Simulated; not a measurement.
Geometry (Å), basis def2-TZVP:
```xyz
3

Sn    -0.02042     0.03186     1.48756
I      0.87817    -1.47053    -0.76862
I     -0.85343     1.55218    -0.78149
```

Output of a run of the program:

```
WARN dft: RAYON_NUM_THREADS=1 ignored (pool sized by the plan → 1); use --threads N
Functional definition: B3LYP
integrals: 0.08 GiB planned
1254 factors; their error is unknown
mean field: 1.04 GiB planned
mean field evaluation 1: about -22041.1784 eV, gradient 4.7e0 eV
mean field evaluation 2: about -22041.2557 eV, gradient 4.5e0 eV
mean field evaluation 4: about -22041.3285 eV, gradient 3.7e-1 eV
mean field evaluation 8: about -22041.8385 eV, gradient 5.7e-1 eV
mean field evaluation 16: about -22041.8389 eV, gradient 1.8e-4 eV
mean field -22041.83892109 eV, -810.0226398548 hartree, gradient 2.3e-5 eV, S^2 2.005905; 3 other end points of the search recorded, 0 dependent functions left out
the calculation of the forces begins
reference -22041.83912896 eV, -810.0226474940 hartree; 37, 35 occupied and 113, 115 virtual orbitals, 1254 factors
relax step   1: F+E_penalty+E_count = -22042.15796140 eV  Δ(F+E_penalty+E_count) = +0.000e0 eV  max|allowed force component| = 9.532e-1 eV/Å  Δτ_max = 0.0000 Å  (56 SCF iters, accepted)
these checks for a lower state are left out or cut short: starts, cluster_reference, orbital_swaps, neighbouring_geometries, increment
integrals: 0.08 GiB planned
1254 factors; their error is unknown
mean field: 1.04 GiB planned
mean field evaluation 32: about -22041.3613 eV, gradient 6.8e0 eV
mean field -22041.93426422 eV, -810.0261436503 hartree, gradient 1.8e-5 eV, S^2 2.005459; 0 other end points of the search recorded, 0 dependent functions left out
the calculation of the forces begins
reference -22041.93447346 eV, -810.0261513399 hartree; 37, 35 occupied and 113, 115 virtual orbitals, 1254 factors
relax step   2: F+E_penalty+E_count = -22042.25673561 eV  Δ(F+E_penalty+E_count) = -9.877e-2 eV  max|allowed force component| = 5.880e-2 eV/Å  Δτ_max = 0.1229 Å  (40 SCF iters, accepted)
these checks for a lower state are left out or cut short: starts, cluster_reference, orbital_swaps, neighbouring_geometries, increment
integrals: 0.08 GiB planned
1254 factors; their error is unknown
mean field: 1.04 GiB planned
mean field -22041.93446610 eV, -810.0261510693 hartree, gradient 1.6e-5 eV, S^2 2.005414; 0 other end points of the search recorded, 0 dependent functions left out
the calculation of the forces begins
reference -22041.93467539 eV, -810.0261587607 hartree; 37, 35 occupied and 113, 115 virtual orbitals, 1254 factors
relax step   3: F+E_penalty+E_count = -22042.25728721 eV  Δ(F+E_penalty+E_count) = -5.516e-4 eV  max|allowed force component| = 7.963e-3 eV/Å  Δτ_max = 0.0107 Å  (43 SCF iters, accepted)
these checks for a lower state are left out or cut short: starts, cluster_reference, orbital_swaps, neighbouring_geometries, increment
integrals: 0.08 GiB planned
1254 factors; their error is unknown
mean field: 1.04 GiB planned
mean field -22041.93457819 eV, -810.0261551886 hartree, gradient 1.1e-5 eV, S^2 2.005421; 0 other end points of the search recorded, 0 dependent functions left out
the calculation of the forces begins
reference -22041.93478751 eV, -810.0261628810 hartree; 37, 35 occupied and 113, 115 virtual orbitals, 1254 factors
relax step   4: F+E_penalty+E_count = -22042.25730259 eV  Δ(F+E_penalty+E_count) = -1.538e-5 eV  max|allowed force component| = 4.468e-4 eV/Å  Δτ_max = 0.0018 Å  (43 SCF iters, accepted)
integrals: 0.08 GiB planned
1254 factors; their error is unknown
mean field: 1.04 GiB planned
mean field evaluation 64: about -22041.9346 eV, gradient 2.7e-5 eV
mean field -22041.93457819 eV, -810.0261551886 hartree, gradient 2.7e-5 eV, S^2 2.005421; 4 other end points of the search recorded, 0 dependent functions left out
the calculation of the forces begins
reference -22041.93478751 eV, -810.0261628810 hartree; 37, 35 occupied and 113, 115 virtual orbitals, 1254 factors
Total energy: -22042.25751191 eV, -810.0380227839 hartree
Atom 0 at    -0.022309     0.031277     1.619856 Å, force    -0.000000    -0.000013     0.000446 eV/Å
Atom 1 at     0.830951    -1.386166    -0.835079 Å, force     0.000098    -0.000164    -0.000213 eV/Å
Atom 2 at    -0.804325     1.468397    -0.847328 Å, force    -0.000097     0.000177    -0.000233 eV/Å
Dipole moment:    -0.004953    -0.001366     0.342119 e Å
```

Write an input that produces this run.

One answer among several that fit: 
Input:
```yaml
crystal:
  periodic: [false, false, false]
  atoms:
    - {symbol: Sn, position_ang: [-0.02042488, 0.03185972, 1.48755614]}
    - {symbol: I, position_ang: [0.87817392, -1.47053384, -0.76861637]}
    - {symbol: I, position_ang: [-0.85343234, 1.55218191, -0.78149019]}
basis:
  gaussian:
    orbitals: def2-TZVP
hamiltonian:
  xc: b3lyp
  dispersion: d3bj
magnetization: {spin_polarized: true, initial_magnetization: 2}
relax: {f_tol: 0.002, max_steps: 150}
```
